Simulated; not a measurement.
Results of a calculation; reference values are marked as such.
All-electron atom: Cm1.75+ in [Rn] 5f7 7s1.25 (fractional occupations, a model configuration). Code: a radial shooting solver on a logarithmic mesh with Libxc functionals. Model: Dirac Kohn-Sham, PBEsol, spin-unpolarised, spherical densities, point nucleus; open shells are shared between the two j in proportion to 2j + 1.

Normalised radial functions P(r) = r R(r) (large component), r in bohr:

```
   r/bohr * 6p3/2, o 5f5/2 (the largest magnitude, 0.9, reaches the edge; | marks zero, & curves that meet)
  0.00157                             &
 0.002517                             &
 0.004035                             o*
 0.006469                             o*
  0.01037                             o *
  0.01663                             o   *
  0.02666                             o    *
  0.04274                             |o  *
  0.06852                           * |  o
   0.1098                      *      |       o
   0.1747                             | *           o
   0.2801                             |        *  o
    0.449                     * o     |
   0.7199  o                 *        |
    1.154  o                          |                   *
     1.85              o              |                        *
    2.966                        o    |        *
    4.756                            o|*
    7.624                             &
```

6p3/2: eigenvalue -36.485 eV, 4 radial nodes at r = 0.0591, 0.165, 0.377, 0.845 bohr, <r> = 1.74 bohr, 90 % of the charge inside 2.50 bohr. 5f5/2: eigenvalue -20.892 eV, 1 radial node at r = 0.398 bohr, <r> = 1.20 bohr, 90 % of the charge inside 1.91 bohr.

Timing: the run behind this took 0.25 s (wall time) on one thread (processor not recorded).
